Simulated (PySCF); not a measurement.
# Energy profile

The step: CH₅F₂NSi ([CH3][NH][SiH]([F])[F]) → CH₅N ([CH3][NH2]) + SiF₂ (still joined by a long Si–N bond); bonds formed: N2–H4; bonds broken: Si1–H4; bonds weakened to dative contacts: Si1–N2 (atoms numbered as in the saddle structure below).

Si1  (-1.070, 0.786, 1.058)
N2  (0.341, -0.199, 0.430)
C3  (0.629, -0.628, -0.936)
H4  (-0.555, -0.718, 1.390)
F5  (-1.989, 0.772, -0.262)
F6  (-0.603, 2.317, 1.186)
H7  (1.170, -0.128, 1.013)
H8  (-0.314, -0.741, -1.471)
H9  (1.229, 0.120, -1.463)
H10  (1.162, -1.580, -0.945)
(Å)

Electronic energies by CCSD(T) at an estimated basis limit (MP2 extrapolated from triple and quadruple zeta, plus CCSD(T) − MP2 in triple zeta), on PBE0-D4/def2-TZVP structures; CH5F2NSi, closed shell; no counterpoise correction. Computed with PySCF 2.14 with density fitting (its default auxiliary sets; JK sets also for MP2 and CCSD(T)) (basis: def2-TZVPP and def2-QZVPP); correlated methods freeze the cores. Extrapolation: Hartree–Fock as exp(−7.88 √X), correlation as X^−2.97.

Question: Give the profile in kJ/mol, counted from the start structure. (An estimate is asked for; the value comes from the calculation.)

Answer: The calculation gives:
```json
{"point": "start structure", "kJ/mol": "0.0"}
{"point": "saddle", "kJ/mol": "312.8"}
{"point": "end structure", "kJ/mol": "132.8"}
{"point": "separated: SiF2 (linked as [F][Si][F]; Si1, F5, F6; singlet) + CH5N (linked as [CH3][NH2]; N2, C3, H4, H7, H8, H9, H10; singlet)", "kJ/mol": "222.5"}
```

T1 diagnostic: at most 0.015. The restricted Hartree–Fock reference is unstable towards an unrestricted one at one or more of these structures.

Losses and insertions of silylenes and their heavier kin drive the gas-phase chemistry of silicon and germanium vapour deposition.

For scale, one of the runs: CCSD(T)/def2-TZVPP, 236 basis functions, launched by `OMP_NUM_THREADS=4 python run.py`. The run took 31 min on 4 CPU threads of an Intel Xeon (shared host), with 5.2 GiB of host memory at its peak.
